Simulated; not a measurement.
Cl2+, 15 electrons, occupied as [Ne] 3s1.5 3p3.5 (fractional occupations, a model configuration). All-electron calculation, scalar-relativistic Kohn-Sham, AM05, spin-polarised, spherical densities, point nucleus; open shells are filled with parallel spins first. Program: a radial shooting solver on a logarithmic mesh with Libxc functionals.

Local quantities along the radius. ELF = 1/(1 + alpha^2) is the electron localisation function; alpha = (tau - tau_W)/tau_unif compares the Pauli kinetic energy density with that of the uniform gas (summed over spins). tau is taken from the large components.

r (bohr)	ELF	alpha
0.002958	1.000	0.01107
0.003761	1.000	0.01132
0.004781	1.000	0.01172
0.006078	1.000	0.01234
0.007726	1.000	0.01322
0.009822	1.000	0.01450
0.01239	1.000	0.01629
0.01575	1.000	0.01901
0.02002	0.999	0.02317
0.02545	0.999	0.02987
0.03235	0.998	0.04129
0.04113	0.996	0.06231
0.05228	0.989	0.1046
0.06646	0.962	0.1986
0.08449	0.848	0.4234
0.1074	0.534	0.9345
0.1355	0.272	1.638
0.1722	0.264	1.669
0.2189	0.501	0.9978
0.2783	0.757	0.5664
0.3538	0.853	0.4151
0.4497	0.842	0.4336
0.5717	0.615	0.7911
0.7268	0.160	2.289
0.9239	0.182	2.121
1.175	0.688	0.6730
1.493	0.866	0.3927
1.883	0.836	0.4434
2.394	0.648	0.7377
3.043	0.249	1.736
3.869	0.027	5.970
4.918	0.001	32.18

On this mesh the ELF has minima near r = 0.15, 0.82 bohr, which separate the shells, and maxima near 0.40 (0.86), 1.5 (0.87).

Timing: the calculation behind this needed 0.17 s of wall time on one thread (processor not recorded).
